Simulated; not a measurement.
Kinetic energies: the exact non-interacting value of the Kohn-Sham orbitals and orbital-free approximations, in hartree. Species: B2+ [He] 2s1; Hs+ [Rn] 5f14 6d5 7s2; C4+ [He]. Calculated with a radial shooting solver on a logarithmic mesh with Libxc functionals: non-relativistic Kohn-Sham, exchange-only PBE, spin-polarised, spherical densities, point nucleus. Every spin shell is full or empty, so the densities are truly spherical. Functionals are evaluated on that one density, not self-consistently.

| functional | B2+ | Hs+ | C4+ |
|---|---|---|---|
| exact | 23.3339 | 37551.8 | 32.2974 |
| Thomas-Fermi | 21.001 | 35983 | 29.392 |
| TF + vW | 43.176 | 47995 | 61.689 |
| TF + vW/9 | 23.465 | 37318 | 32.981 |
| LC94 | 23.420 | 37568 | 32.835 |
| APBEK | 23.410 | 37573 | 32.793 |
| Perdew 92 | 23.470 | 37320 | 32.988 |
| Thakkar | 23.473 | 37233 | 32.908 |
| Pearson | 22.410 | 37272 | 31.369 |
| LKT | 36.443 | 42894 | 52.229 |
| DePristo-Kress | 23.301 | 37479 | 33.002 |

Timing: 3 timed runs behind this took 0.1 to 0.51 s of wall time each, on one thread (processor not recorded).
